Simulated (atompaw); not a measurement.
Building the PAW (atompaw) potential for phosphorus (LDA (PW92), non-relativistic).

Input for atompaw 4.2.0.5:

```
P 15
LDA-PW loggrid 1500 logderivrange -4 5 226
3 3 0 0 0 0
3 1 1
0 0 0
c
c
v
c
v
2
1.95 1.65 1.35 1.40
y
-0.9
n
y
0.05
n
y
0.2
y
1.75
n
bloechl besselshape
3 0 ultrasoft
PWSCFOUT
UPFDX 0.0125d0 UPFXMIN -7.d0 UPFZMESH 15.d0
END
```

Command:

```bash
atompaw < P.input > P.log
```

Output (summary file):

```
[... start of the log left out ...]
 Completed calculations for P (SC)

 Exchange-correlation type: LDA, Perdew-Wang correlation

 Radial integration grid is logarithmic
 r0 =   5.3031253E-04 h =   7.9546880E-03   n =      1500 rmax =   8.0000000E+01

 Non-relativistic calculation

 SCatom converged in   1 iterations
   nz     =  15.00
   delta  =       1.237072529394E-19

 Valence Electron Orbital energies:
  n  l      occupancy      energy
   3  0      2.0000000E+00 -2.4928597E+00
   3  1      1.0000000E+00 -1.7934290E+00

 Total energy
   Total                    :     -677.74481443090735
   Valence                  :      -50.58949175066810

 PAW parameters:
       lmax =            2
         rc =    1.9637946544945331
        irc =         1034
   rc_shape =    1.6616001824449453
    rc_vloc =    1.3510551530700683
    rc_core =    1.4058957262889691

iter nodes cp cpmin cpmax 999 1 1.3291474E+00 5.1190845E-01 1.0000000E+02
iter nodes del 999 1 -0.67692365586952497
bsolv iter cp 1000 0.65222374719153120
iter nodes cp cpmin cpmax 1000 1 6.5222375E-01 5.1190845E-01 1.0000000E+02
iter nodes del 1000 1 -3.6770124672228195
terminating projector 1000
```

The run stopped because the iteration for the Blöchl projector did not settle.

The run took about 0.11 s on one core of a shared server CPU.
